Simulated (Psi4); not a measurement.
C₅H₁₄NSi (SMILES C[CH]N([SiH3])C(C)C), doublet, at a GFN2-xTB geometry. Base run: CCSD(T)/STO-3G run with Psi4 1.11.

The Psi4 input:
```
memory 2 GB

molecule mol {
0 2
  C     2.524837   -0.837642   -0.668558
  C     1.077958   -1.119116   -0.546029
  N     0.187556   -0.191036   -0.048795
  Si    0.659015    1.433932    0.338006
  C    -1.206100   -0.611912   -0.023521
  C    -1.746694   -0.660685    1.405395
  C    -2.080029    0.267044   -0.916447
  H     3.043713   -0.847439    0.299504
  H     2.990843   -1.594013   -1.298210
  H     2.695639    0.143927   -1.113675
  H     0.739757   -2.140424   -0.593447
  H     0.905148    2.257660   -0.861785
  H    -0.436996    2.046724    1.086532
  H     1.868552    1.391542    1.159368
  H    -1.240116   -1.631619   -0.427528
  H    -2.741624   -1.099765    1.410411
  H    -1.803709    0.336351    1.831465
  H    -1.093777   -1.266952    2.028649
  H    -1.658906    0.312410   -1.917882
  H    -2.144269    1.276586   -0.520786
  H    -3.083201   -0.148925   -0.978171
}

set basis sto-3g
set reference uhf

energy('ccsd(t)')
print_variables()
```

Variants of this job, named by their change:

| change | ΔE vs base (kcal/mol) | MP2 correlation (Eh) | basis functions | core-seconds (rough) | outcome |
|---|---|---|---|---|---|
| base | 0.000 | -0.33548 | 53 | 100 | converged |
| method = mp2 | 69.5 | -0.33540 | 53 | 6 | converged |
| method = mp2.5 | 46.64 | -0.33540 | 53 | 8 | converged |
| method = omp2 | 67.6 | -0.33540 | 53 | 20 | converged |
| freeze_core = on | 3.64 | -0.32923 | 53 | 30 | converged |
| method = mp3 | 23.73 | -0.33540 | 53 | 8 | converged |
| method = cisd | - | - | - | - | input refused |
| method = lccd | 0.268 | -0.33548 | 53 | 20 | converged |
| scf_type = pk; mp2_type = conv | 0.000 | -0.33548 | 53 | 100 | converged |
| puream = off | 0.000 | -0.33548 | 53 | 90 | converged |

Open shells are given as the SCF converged; they aren't shown to be the lowest states, and a large step between rows can be another state.

- method = cisd: ended with `psi4.driver.p4util.exceptions.MissingMethodError: Method=cisd is not available for any derivative level under conditions CI_TYPE=CONV, REFERENCE=UHF, FREEZE_CORE=FALSE, QC_MODULE=(auto). See https://psicode.org/psi4manual/master/introduction.html#ss-cisd. Or d`
